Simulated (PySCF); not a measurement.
```xyz
8

C      0.2984     0.7830     0.0495
C      1.0335    -0.2996    -0.2092
O      0.0343    -1.2579    -0.1647
C     -0.8908    -0.1415     0.1298
H      0.4629     1.8393     0.1557
H      2.0580    -0.5746    -0.4138
H     -1.3522    -0.2856     1.1066
H     -1.6441    -0.0631    -0.6539
```

Charge 0, multiplicity 1.

**Question.** Give the Mulliken and meta-Löwdin atomic charges from PySCF with B3LYP-D3(BJ)/def2-TZVP.

**Answer.** 
| atom | Mulliken (e) | meta-Löwdin (e) |
|---|---|---|
| C1 | -0.27 | -0.25 |
| C2 | 0.09 | 0.09 |
| O3 | -0.32 | -0.38 |
| C4 | 0.03 | 0.02 |
| H5 | 0.12 | 0.13 |
| H6 | 0.13 | 0.13 |
| H7 | 0.11 | 0.13 |
| H8 | 0.11 | 0.13 |
